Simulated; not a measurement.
All-electron atom: Pa2+ in [Rn] 5f2 6d1.

All-electron calculation, non-relativistic Kohn-Sham, PBE, spin-polarised, spherical densities, point nucleus; open shells are filled with parallel spins first (spin-orbit coupling, left out, can overturn this in heavy ions); relativity is left out, which matters for an element this heavy. Program: a radial shooting solver on a logarithmic mesh with Libxc functionals.

Energy parts (hartree):
part                       energy
total                 -25010.6155
kinetic                25005.5343
electron-nucleus      -59293.2517
Hartree                 9704.2972
exchange-correlation    -427.1953

Orbitals (lengths in bohr, moments of r in powers of bohr; r(90%) holds 90 % of the orbital's charge):
orbital  occ.  eigenvalue (hartree)       <r^4>      <r^2>  r(90%)      <r>
1s down     1             -3608.954   3.426e-07  0.0003689  0.0295  0.01662
1s up       1             -3608.954   3.426e-07  0.0003689  0.0295  0.01662
2s up       1             -624.5976  0.00005373   0.005671   0.107  0.06959
2s down     1             -624.5964  0.00005373   0.005671   0.107  0.06959
2p up       3             -604.0369  0.00003333   0.004165  0.0946  0.05869
2p down     3             -604.0362  0.00003333   0.004165  0.0946  0.05869
3s up       1             -156.9717    0.001736    0.03424   0.252   0.1734
3s down     1             -156.9626    0.001736    0.03424   0.252   0.1734
3p up       3             -146.9468    0.001508    0.03126   0.244   0.1645
3p down     3             -146.9385    0.001508    0.03126   0.244   0.1645
3d up       5             -128.2220   0.0009658    0.02368   0.220   0.1426
3d down     5             -128.2158   0.0009657    0.02368   0.220   0.1426
4s up       1             -39.55222     0.03399     0.1548   0.528   0.3710
4s down     1             -39.54857     0.03398     0.1548   0.528   0.3710
4p up       3             -34.95008     0.03510     0.1556   0.533   0.3707
4p down     3             -34.94614     0.03509     0.1556   0.533   0.3707
4d up       5             -26.37977     0.03689     0.1552   0.542   0.3676
4d down     5             -26.37493     0.03687     0.1551   0.542   0.3676
4f up       7             -14.53527     0.03898     0.1482   0.550   0.3561
4f down     7             -14.52775     0.03892     0.1481   0.550   0.3560
5s up       1              -8.92651      0.6164     0.6638    1.09   0.7713
5s down     1              -8.89102      0.6135     0.6623    1.09   0.7705
5p up       3              -7.16927      0.7547     0.7277    1.14   0.8059
5p down     3              -7.13117      0.7508     0.7259    1.14   0.8048
5d up       5              -4.11620       1.281     0.9224    1.31   0.9019
5d down     5              -4.07253       1.274     0.9194    1.31   0.9004
6s up       1              -1.73793       15.37      3.282    2.43    1.716
6s down     1              -1.68985       15.53      3.297    2.44    1.720
6p up       3              -1.24861       25.03      4.134    2.75    1.921
6p down     3              -1.20315       25.53      4.167    2.77    1.928
5f up       2              -0.76860       9.947      2.229    2.16    1.359
5f down     0              -0.71844       10.28      2.250    2.17    1.363
6d up       1              -0.56006       106.0      8.156    3.97    2.675
6d down     0              -0.52287       111.0      8.344    4.02    2.705

The highest occupied level is 6d up at -15.240 eV. The configuration is held as typed, so some empty levels lie below it. The electron density at the nucleus is 5.437e+05 e/bohr^3.

Time and hardware: the run behind this took 0.3 s on one thread (processor not recorded).
